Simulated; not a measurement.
Ga(THF)Et3 (C10H23GaO). Total charge 0; singlet. Geometry PBE-D4/def2-SVP.

Cartesian coordinates in Å:
```
Ga 0.2435 -0.7639 0.5871
O -1.0117 0.2973 -0.8903
C -0.4048 0.9269 -2.0430
C -0.6298 2.4484 -1.8789
C -1.4696 2.5744 -0.5860
C -2.0541 1.1734 -0.4183
H -0.8953 0.5314 -2.9588
H 0.6588 0.6241 -2.0569
H 0.3266 2.9991 -1.7959
H -1.1713 2.8570 -2.7549
H -0.8204 2.8120 0.2795
H -2.2519 3.3552 -0.6533
H -2.2824 0.8825 0.6243
H -2.9652 1.0220 -1.0423
C 1.0608 0.8399 1.4972
C 2.0520 0.4433 2.6018
H 0.2526 1.4712 1.9298
H 1.5742 1.4729 0.7387
H 2.5108 1.3197 3.1116
H 1.5662 -0.1658 3.3941
H 2.8915 -0.1676 2.2055
C 1.3936 -1.7910 -0.7091
C 2.7473 -1.1556 -1.0480
H 0.8028 -1.9776 -1.6343
H 1.5483 -2.8022 -0.2697
H 3.3513 -1.7622 -1.7589
H 2.6396 -0.1473 -1.5064
H 3.3722 -1.0078 -0.1418
C -1.2617 -1.7437 1.4874
C -2.0997 -2.6126 0.5420
H -1.9092 -1.0306 2.0459
H -0.7961 -2.3779 2.2761
H -2.9018 -3.1807 1.0636
H -2.5951 -2.0061 -0.2465
H -1.4722 -3.3580 0.0087
```

(1) Estimate the orbital energies around the gap (eV) with PBE-D4/def2-SVP, PBE-D4/def2-TZVP, r2SCAN-D4/def2-TZVP, PBE0-D4/def2-SVP, PBE0-D4/def2-TZVP.

## Answers

(1) 
```csv
orbital,PBE-D4/def2-SVP,PBE-D4/def2-TZVP,r2SCAN-D4/def2-TZVP,PBE0-D4/def2-SVP,PBE0-D4/def2-TZVP
HOMO−5,-7.48,-7.59,-7.90,-8.94,-9.00
HOMO−4,-7.40,-7.52,-7.83,-8.85,-8.92
HOMO−3,-7.35,-7.46,-7.76,-8.82,-8.89
HOMO−2,-6.69,-6.78,-7.10,-8.24,-8.28
HOMO−1,-5.03,-5.14,-5.36,-6.25,-6.31
HOMO,-4.98,-5.09,-5.31,-6.20,-6.26
LUMO,0.07,-0.29,0.19,0.95,0.55
LUMO+1,0.42,0.05,0.48,1.26,0.88
LUMO+2,0.71,0.34,0.96,1.61,1.18
LUMO+3,1.11,0.59,1.21,1.99,1.43
LUMO+4,1.22,0.68,1.32,2.11,1.51
LUMO+5,1.64,1.02,1.61,2.64,1.92
```

Wall times with 35 atoms in the input: PBE-D4/def2-SVP single point, 8 s; PBE-D4/def2-TZVP single point, 16 s; PBE0-D4/def2-SVP single point, 19 s; r2SCAN-D4/def2-TZVP single point, 30 s; PBE0-D4/def2-TZVP single point, 72 s. They ran on 4 threads of Arm Neoverse V1. Launch command: `dft run in.yaml --threads 4 --pin off --events-out ev --progress --plain --max-ram 6963MiB`. This isn't a like-for-like benchmark. The hosts were shared, so the times are rough. The program was a development build.
